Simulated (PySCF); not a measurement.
Species: C4H10As2S.
Geometry (PBE0-D3(BJ)/def2-SVP, Å), atoms numbered from 1 in this order:
```
atom  x, y, z in Å
C1     1.3857   -1.3816    0.5480
C2     1.0630   -0.5432   -0.6505
S3     1.8124   -0.7550   -2.0843
C4     0.0269    0.5242   -0.4756
As5    0.9345    2.0732    0.4615
C6    -1.2076    0.1294    0.3264
As7   -2.1590   -1.4083   -0.5128
H8     1.5052   -0.7602    1.4515
H9     0.5503   -2.0760    0.7445
H10    2.2924   -1.9730    0.3761
H11   -0.2552    0.8968   -1.4694
H12    1.7921    2.4479   -0.7414
H13   -0.1596    3.0637    0.0722
H14   -0.9459   -0.1769    1.3518
H15   -1.8934    0.9842    0.4085
H16   -3.4711   -1.1690    0.2293
H17   -2.6278   -0.6166   -1.7293
```

All values: PBE0/pcSseg-1 and wB97X-D/def2-SVPD (PySCF, non-relativistic), on one gas-phase PBE0-D3(BJ)/def2-SVP geometry that isn't relaxed in the solvent. The solvent is an IEF-PCM continuum (cavity from Bondi-type radii × 1.2). Only the electrostatic response of the medium enters. Spin–orbit coupling is left out although an atom past zinc is present.

Gas phase at PBE0/pcSseg-1: HOMO -6.36 eV, LUMO -2.20 eV, dipole 2.86 D.

**Question.** What does the continuum do to the energy, the frontier levels and the dipole at PBE0/pcSseg-1 in chloroform?

**Answer.** 
```csv
solvent,ε,E(solvent) − E(gas) (kcal/mol),polarisation term (kcal/mol),distortion of the solute (kcal/mol),HOMO (eV),LUMO (eV),dipole (D)
chloroform,4.711,-3.49,-4.15,0.66,-6.46,-2.19,3.97
```

Polarisation term: ½ Σ q·V over the induced surface charges. Distortion: the rise of the solute's own energy as its density leaves the gas-phase optimum.

**Question.** Which radius a makes the point-dipole formula ΔE = −[(ε − 1)/(2ε + 1)]·μ²/a³ give the value in chloroform, with the gas-phase dipole?

**Answer.** μ = 1.125 au and |ΔE| = 0.00556 Eh give a = 2.29 Å; the farthest nucleus lies 3.59 Å from the centroid of the nuclei, so such a sphere wouldn't even hold the nuclei. The formula assumes a rigid point dipole at the centre of a sphere.

**Question.** Give the dipole vector in the frame of the coordinates (D, pointing from negative to positive charge), gas and chloroform.

**Answer.** Gas (-1.67, 1.12, 2.04), solvent (-2.26, 1.59, 2.85). Its length changes by +39 % and its direction by less than 1°.

**Question.** Which IAO charges (PBE0/pcSseg-1) respond most in chloroform (means over atoms taken as equivalent)?

**Answer.** 
```csv
atoms,environment,gas (e),solvent (e),change
S3,thiocarbonyl sulfur,-0.097,-0.148,-0.051
C2,thiocarbonyl carbon,-0.030,-0.014,+0.016
As7,arsenic bonded to C and 2 H,+0.206,+0.192,-0.014
H14,methylene hydrogen,+0.142,+0.149,+0.007
H15,methylene hydrogen,+0.151,+0.158,+0.007
H8/H9/H10,methyl hydrogen,+0.161,+0.166,+0.005
```

**Question.** Which Mayer bond orders change most in chloroform?

**Answer.** 
```csv
bond,length (Å),gas,solvent,change
C2–S3,1.632,1.893,1.835,-0.058
C1–C2,1.498,0.996,1.005,+0.009
C2–C4,1.498,0.965,0.972,+0.007
C4–As5,2.025,0.928,0.922,-0.006
C1–H9,1.104,0.926,0.921,-0.005
C1–H8,1.103,0.938,0.934,-0.004
C6–As7,1.993,0.990,0.993,+0.003
C6–H14,1.102,0.925,0.922,-0.003
```

**Question.** How do the nuclear quadrupole coupling constants eQVzz/h respond in chloroform?

**Answer.** 
```tsv
nucleus	Q (barn)	gas (MHz)	solvent (MHz)	η gas	η solvent
33S at S3	-0.06781	46.61	44.23	0.17	0.10
75As at As5	0.314	-198.75	-199.24	0.34	0.40
75As at As7	0.314	-194.30	-191.91	0.14	0.14
```

Gas phase at wB97X-D/def2-SVPD: HOMO -8.24 eV, LUMO -0.54 eV, dipole 3.02 D.

**Question.** What does the continuum do to the energy, the frontier levels and the dipole at wB97X-D/def2-SVPD in chloroform?

**Answer.** 
```
   solvent      ε  E(solvent) − E(gas) (kcal/mol)  polarisation term (kcal/mol)  distortion of the solute (kcal/mol)  HOMO (eV)  LUMO (eV)  dipole (D)
chloroform  4.711                           -3.72                         -4.49                                 0.77      -8.34      -0.53        4.23
```

**Question.** How does the static polarisability (wB97X-D/def2-SVPD, frozen core, with the continuum's full static response) change?

**Answer.** 
```
    medium  isotropic (au)  principal values (au)  ⟨r²⟩ of the electrons (bohr²)
       gas           136.1    116.2, 144.7, 147.4                         2484.9
chloroform           181.4    157.0, 187.6, 199.6                         2486.3
```

The isotropic value in chloroform is 1.33 times the gas-phase one; no cavity-field correction is applied. ⟨r²⟩ is taken about the centre of nuclear charge.

Note: wB97X-D ran without an empirical dispersion term, which enters the total energy and its gradient alone.

Wall-clock times with 17 atoms in the input: PBE0/pcSseg-1 NMR shielding (2 runs), 1.7 to 2.1 min each; TDDFT wB97X-D/def2-SVPD (2 runs), 2.3 to 12 min each. They ran on one thread of Arm Neoverse N1. Each time covers all that its run computed. The hosts were shared with other jobs.
